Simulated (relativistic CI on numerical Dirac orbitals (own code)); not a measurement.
## Electric-dipole transitions in Sg⁵¹⁺

Calculated at this level of theory: Dirac-Coulomb-Breit CI, KLI orbitals optimised for each configuration, model QED (radiative potential, 1s self-energy scaled to tabulated hydrogen-like ionisation energies), unscaled Slater integrals (own radial code, finite nucleus).

Configuration list (outside the closed core [Ar] 3d10): 4s2 4p6 4d10 4f9, 4s2 4p6 4d9 4f10, 4s2 4p6 4d8 4f11, 4s2 4p6 4d10 4f8 5s, 4s2 4p5 4d10 4f10, 4s2 4p6 4d10 4f7 5s2, 4s2 4p6 4d10 4f8 5p, 4s2 4p6 4d10 4f8 5d, 4s 4p6 4d10 4f10, 4p6 4d10 4f11, 4s 4p5 4d10 4f11, 4p6 4d10 4f9 5s2. Levels of other configurations are missing.

| λ vac (Å) | Lower | Upper | A (s⁻¹) | log gf | S velocity/length |
| --- | --- | --- | --- | --- | --- |
| 25.447 | 4s2 4p6 4d10 4f9 4F°_9/2 [2] | 4s2 4p6 4d9 4f10 2F_7/2 [334] | 1.18e+12 | -0.04 | 0.95 |
| 25.544 | 4s2 4p6 4d10 4f9 4G°_11/2 [3] | 4s2 4p6 4d9 4f10 4F_9/2 [335] | 5.23e+11 | -0.29 | 0.94 |
| 25.592 | 4s2 4p6 4d10 4f9 4I°_15/2 [1] | 4s2 4p6 4d9 4f10 4H_13/2 [292] | 3.57e+12 | 0.69 | 0.86 |
| 25.621 | 4s2 4p6 4d10 4f9 4I°_15/2 [1] | 4s2 4p6 4d9 4f10 4H_13/2 [289] | 3.38e+12 | 0.67 | 0.86 |
| 25.652 | 4s2 4p6 4d10 4f9 4G°_11/2 [3] | 4s2 4p6 4d9 4f10 4F_9/2 [322] | 3.97e+12 | 0.59 | 0.91 |
| 25.660 | 4s2 4p6 4d10 4f9 4G°_11/2 [3] | 4s2 4p6 4d10 4f8 5s 6D_9/2 [319] | 4.91e+11 | -0.31 | 0.91 |
| 25.743 | 4s2 4p6 4d10 4f9 2D°_5/2 [5] | 4s2 4p6 4d9 4f10 2D_5/2 [359] | 2.50e+12 | 0.17 | 1.06 |
| 25.890 | 4s2 4p6 4d10 4f9 2F°_7/2 [6] | 4s2 4p6 4d9 4f10 2D_5/2 [359] | 3.74e+12 | 0.35 | 0.96 |
| 25.918 | 4s2 4p6 4d10 4f9 4F°_9/2 [2] | 4s2 4p6 4d9 4f10 4D_7/2 [285] | 3.35e+12 | 0.43 | 0.92 |
| 25.990 | 4s2 4p6 4d10 4f9 4F°_9/2 [2] | 4s2 4p6 4d9 4f10 2F_7/2 [282] | 1.25e+12 | 0.01 | 0.91 |
| 26.086 | 4s2 4p6 4d10 4f9 2P°_3/2 [4] | 4s2 4p6 4d9 4f10 4D_1/2 [288] | 5.23e+12 | 0.03 | 0.99 |
| 26.144 | 4s2 4p6 4d10 4f9 2F°_7/2 [6] | 4s2 4p6 4d9 4f10 2F_7/2 [334] | 3.22e+12 | 0.42 | 1.04 |
| 26.178 | 4s2 4p6 4d10 4f9 2D°_5/2 [5] | 4s2 4p6 4d9 4f10 2D_5/2 [311] | 1.45e+12 | -0.05 | 1.00 |
| 26.226 | 4s2 4p6 4d10 4f9 4G°_11/2 [3] | 4s2 4p6 4d9 4f10 4G_11/2 [270] | 8.95e+11 | 0.04 | 0.99 |
| 26.231 | 4s2 4p6 4d10 4f9 4I°_15/2 [1] | 4s2 4p6 4d9 4f10 4I_15/2 [245] | 2.80e+12 | 0.67 | 1.01 |
| 26.243 | 4s2 4p6 4d10 4f9 6H°_13/2 [7] | 4s2 4p6 4d9 4f10 4H_11/2 [372] | 1.01e+12 | 0.10 | 0.88 |
| 26.250 | 4s2 4p6 4d10 4f9 4F°_9/2 [2] | 4s2 4p6 4d9 4f10 4G_11/2 [258] | 4.00e+11 | -0.30 | 1.13 |
| 26.275 | 4s2 4p6 4d10 4f9 2D°_5/2 [5] | 4s2 4p6 4d9 4f10 4D_3/2 [302] | 2.16e+12 | -0.05 | 0.92 |
| 26.348 | 4s2 4p6 4d10 4f9 4I°_15/2 [1] | 4s2 4p6 4d9 4f10 6H_15/2 [239] | 8.86e+11 | 0.17 | 1.02 |
| 26.361 | 4s2 4p6 4d10 4f9 4G°_11/2 [3] | 4s2 4p6 4d9 4f10 4G_11/2 [258] | 2.23e+12 | 0.45 | 1.01 |
| 26.366 | 4s2 4p6 4d10 4f9 6F°_9/2 [11] | 4s2 4p6 4d9 4f10 4G_9/2 [384] | 8.82e+11 | -0.04 | 1.00 |
| 26.414 | 4s2 4p6 4d10 4f9 4I°_15/2 [1] | 4s2 4p6 4d9 4f10 6I_15/2 [233] | 1.25e+12 | 0.32 | 1.03 |
| 26.430 | 4s2 4p6 4d10 4f9 4G°_11/2 [3] | 4s2 4p6 4d9 4f10 4G_11/2 [254] | 7.00e+11 | -0.06 | 1.00 |
| 26.433 | 4s2 4p6 4d10 4f9 6F°_9/2 [11] | 4s2 4p6 4d9 4f10 4H_9/2 [376] | 9.49e+11 | 0.00 | 1.02 |
| 26.508 | 4s2 4p6 4d10 4f9 2P°_3/2 [4] | 4s2 4p6 4d9 4f10 2D_3/2 [256] | 3.08e+12 | 0.11 | 0.97 |
| 26.527 | 4s2 4p6 4d10 4f9 4F°_9/2 [2] | 4s2 4p6 4d9 4f10 4F_9/2 [242] | 1.62e+12 | 0.23 | 0.97 |
| 26.596 | 4s2 4p6 4d10 4f9 4F°_9/2 [2] | 4s2 4p6 4d9 4f10 4G_9/2 [240] | 1.20e+12 | 0.10 | 0.98 |
| 26.621 | 4s2 4p6 4d10 4f9 6F°_11/2 [9] | 4s2 4p6 4d9 4f10 4H_11/2 [352] | 6.56e+11 | -0.08 | 0.97 |
| 26.626 | 4s2 4p6 4d10 4f9 2P°_3/2 [4] | 4s2 4p6 4d9 4f10 2D_5/2 [250] | 3.28e+12 | 0.32 | 1.05 |
| 26.665 | 4s2 4p6 4d10 4f9 6F°_11/2 [9] | 4s2 4p6 4d9 4f10 4G_11/2 [349] | 2.63e+12 | 0.53 | 0.98 |
| 26.737 | 4s2 4p6 4d10 4f9 4M°_21/2 [14] | 4s2 4p6 4d9 4f10 4M_21/2 [363] | 3.82e+12 | 0.95 | 0.97 |
| 26.757 | 4s2 4p6 4d10 4f9 6H°_13/2 [7] | 4s2 4p6 4d9 4f10 6H_13/2 [317] | 2.48e+12 | 0.57 | 1.01 |
| 26.892 | 4s2 4p6 4d10 4f9 6H°_15/2 [8] | 4s2 4p6 4d9 4f10 4I_15/2 [313] | 2.01e+12 | 0.54 | 1.01 |
| 26.936 | 4s2 4p6 4d10 4f9 4G°_11/2 [3] | 4s2 4p6 4d9 4f10 4H_13/2 [230] | 1.03e+12 | 0.20 | 1.11 |
| 27.036 | 4s2 4p6 4d10 4f9 2F°_7/2 [6] | 4s2 4p6 4d9 4f10 2G_9/2 [255] | 1.25e+12 | 0.14 | 1.08 |
| 27.093 | 4s2 4p6 4d10 4f9 2D°_5/2 [5] | 4s2 4p6 4d9 4f10 2F_7/2 [243] | 8.48e+11 | -0.13 | 1.05 |
| 27.151 | 4s2 4p6 4d10 4f9 4L°_19/2 [15] | 4s2 4p6 4d9 4f10 4L_19/2 [320] | 1.46e+12 | 0.51 | 1.00 |
| 27.160 | 4s2 4p6 4d10 4f9 4F°_9/2 [2] | 4s2 4p6 4d9 4f10 4G_11/2 [221] | 1.15e+12 | 0.18 | 1.09 |
| 27.164 | 4s2 4p6 4d10 4f9 4K°_17/2 [12] | 4s2 4p6 4d9 4f10 4K_17/2 [310] | 1.62e+12 | 0.51 | 1.01 |
| 27.279 | 4s2 4p6 4d10 4f9 4G°_11/2 [3] | 4s2 4p6 4d9 4f10 4G_11/2 [221] | 6.34e+11 | -0.07 | 0.97 |
| 27.374 | 4s2 4p6 4d10 4f9 4F°_9/2 [2] | 4s2 4p6 4d9 4f10 4G_11/2 [216] | 5.88e+11 | -0.10 | 1.11 |
| 27.689 | 4s2 4p6 4d10 4f9 4M°_21/2 [14] | 4s2 4p6 4d9 4f10 4N_23/2 [277] | 3.67e+11 | 0.01 | 1.33 |
| 27.731 | 4s2 4p6 4d10 4f9 4G°_11/2 [3] | 4s2 4p6 4d9 4f10 4H_13/2 [214] | 3.37e+11 | -0.26 | 1.12 |
| 27.936 | 4s2 4p6 4d10 4f9 4I°_15/2 [1] | 4s2 4p6 4d9 4f10 4K_17/2 [205] | 1.06e+12 | 0.35 | 1.17 |
| 28.042 | 4s2 4p6 4d10 4f9 4L°_19/2 [15] | 4s2 4p6 4d9 4f10 4M_21/2 [253] | 4.45e+11 | 0.06 | 1.22 |

Terms are leading LS components. Brackets give the number of a level in order of energy, since labels repeat. The list gives strong lines, with weight on those to low levels, among the lowest 400 of 9660 levels, so that lines to higher ones, which can be the strongest, are missing. Levels whose partners in the same complex of configurations lie outside the list can be far off, and so can their lines. Rates are taken at the computed energies, electric ones in the length gauge. A velocity-to-length ratio far from 1 marks an uncertain rate.

At this charge energies of transitions that change n are usually good to better than 1 %, and those within a shell (Δn = 0) to a few per cent.

LS names give the leading component of a level, which can be under half, so a name can repeat, a term be missing and a line seem to break the LS rules.

Cost: the calculation behind this took 15 s (wall time) on one thread (processor not recorded).
